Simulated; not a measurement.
La+, configuration [Xe] 5d2 (the NIST ground configuration).

All-electron calculation, scalar-relativistic Kohn-Sham, SCAN, spin-polarised, spherical densities, finite nucleus; open shells are filled with parallel spins first (spin-orbit coupling, left out, can overturn this in heavy ions); meta-GGA in the generalised Kohn-Sham scheme; Fermi nuclear charge, rms radius 4.855 fm. Program: a radial shooting solver on a logarithmic mesh with Libxc functionals.

Energy parts (hartree):
part                       energy
total                  -8494.2675
kinetic                 8984.7148
electron-nucleus      -20546.6650
Hartree                 3271.8877
exchange-correlation    -204.2050

Orbitals (lengths in bohr, moments of r in powers of bohr; r(max) is where P^2 peaks):
orbital,occ.,eigenvalue (hartree),r(max),<r>
1s up,1,-1426.477,0.01608,0.02507
1s down,1,-1426.477,0.01608,0.02507
2s up,1,-227.9123,0.09084,0.1074
2s down,1,-227.9106,0.09084,0.1074
2p up,3,-204.1378,0.07315,0.09425
2p down,3,-204.1364,0.07315,0.09425
3s up,1,-49.15308,0.2599,0.2846
3s down,1,-49.15227,0.2599,0.2846
3p up,3,-41.50062,0.2545,0.2828
3p down,3,-41.49968,0.2545,0.2828
3d up,5,-30.53428,0.2104,0.2600
3d down,5,-30.53262,0.2104,0.2600
4s up,1,-10.14184,0.6085,0.6543
4s down,1,-10.13801,0.6085,0.6544
4p up,3,-7.63817,0.6353,0.6930
4p down,3,-7.63476,0.6354,0.6932
4d up,5,-4.01025,0.6716,0.7682
4d down,5,-4.00696,0.6717,0.7682
5s up,1,-1.61470,1.416,1.578
5s down,1,-1.59506,1.413,1.565
5p up,3,-1.00253,1.601,1.829
5p down,3,-0.96841,1.582,1.800
5d up,2,-0.27622,2.273,2.866

The highest occupied level is 5d up at -7.516 eV. The density falls to 0.001 e/bohr^3 at r = 4.40 bohr. The spin density at the nucleus is -3.543 e/bohr^3 (1s -0.015, 2s -0.122, 3s -0.025, 4s 0.395, 5s -3.776). Summed over all electrons, <r^2> = 59.95 bohr^2, which gives a Langevin (diamagnetic) susceptibility term of -47.5 x 10^-6 cm^3/mol. Spin moment in Bohr magnetons: 2. The electron density at the nucleus is 3.646e+05 e/bohr^3 (large components only).

Empty levels of this run are not shown, since the potential may be unsettled where no density lies.

The run behind this needed 0.27 s on one thread (processor not recorded).
